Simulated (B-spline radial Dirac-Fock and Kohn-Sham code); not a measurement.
**Core-hole lifetimes of Bk⁴⁺**

System: Bk⁴⁺, configuration [Rn] 5f7.

Input file task.json (cfg lists n, l and occupation; rrms is the nuclear radius in fm):

```json
{"items": [{
  "Z": 97,
  "q": 4,
  "cfg": [[1, 0, 2], [2, 0, 2], [2, 1, 6], [3, 0, 2], [3, 1, 6], [3, 2, 10], [4, 0, 2], [4, 1, 6], [4, 2, 10], [4, 3, 14], [5, 0, 2], [5, 1, 6], [5, 2, 10], [5, 3, 7], [6, 0, 2], [6, 1, 6]],
  "A": 247,
  "rrms": 5.8153,
  "do": ["binding", "quiet", "decay"],
  "holes": ["K", "L1", "L2", "L3", "M1", "M2", "M3", "M4", "M5", "N1", "N2", "N3", "N4", "N5", "N6", "N7"]
}]}
```

Command: `python xray_run.py task.json out`

The computed values come from a radial atomic solver: independent-particle radiative and Coulomb Auger rates from relativistic LDA hole-state orbitals, with Dirac-Fock energies.

Partial widths are in eV. Coster-Kronig decay leaves a hole in the same principal shell; its rates are the weakest part of the model, often 1.5 to 2.5 times too large and more for N holes. Holes without an open Auger channel, or with an unreliable SCF state, are not listed.

| hole | radiative | Auger | Coster-Kronig | total | fluorescence yield | lifetime (fs) |
| --- | --- | --- | --- | --- | --- | --- |
| 1s | 112 | 2.26 | 0 | 115 | 0.980 | 0.00575 |
| 2s | 3.23 | 2.32 | 11.5 | 17.0 | 0.190 | 0.0387 |
| 2p1/2 | 5.52 | 3.15 | 2.51 | 11.2 | 0.494 | 0.0589 |
| 2p3/2 | 4.58 | 4.87 | 0 | 9.46 | 0.485 | 0.0696 |
| 3s | 0.161 | 1.78 | 17.9 | 19.8 | 0.00815 | 0.0332 |
| 3p1/2 | 0.172 | 1.88 | 13.5 | 15.6 | 0.0110 | 0.0423 |
| 3p3/2 | 0.193 | 2.74 | 8.65 | 11.6 | 0.0167 | 0.0568 |
| 3d3/2 | 0.258 | 3.76 | 0.371 | 4.39 | 0.0588 | 0.150 |
| 3d5/2 | 0.237 | 4.05 | 0 | 4.29 | 0.0553 | 0.154 |
| 4s | 0.0104 | 0.536 | 11.3 | 11.8 | 0.000881 | 0.0556 |
| 4p1/2 | 0.0125 | 0.579 | 11.1 | 11.7 | ? | ? |
| 4p3/2 | 0.00869 | 0.666 | 8.29 | 8.96 | 0.000970 | 0.0734 |
| 4d3/2 | 0.00586 | 0.789 | 5.11 | 5.90 | 0.000992 | 0.111 |
| 4d5/2 | 0.00449 | 0.903 | 4.68 | 5.59 | 0.000805 | 0.118 |
| 4f5/2 | 0.000203 | 0.499 | 0 | 0.499 | 0.000407 | 1.32 |
| 4f7/2 | 0.000181 | 0.601 | 0 | 0.601 | 0.000302 | 1.09 |

Question: What are the fluorescence yield and the lifetime of the 4p1/2 hole?

Answer: The yield is the radiative width over the total, 0.00107, and the lifetime is ħ/Γ = 0.0563 fs.
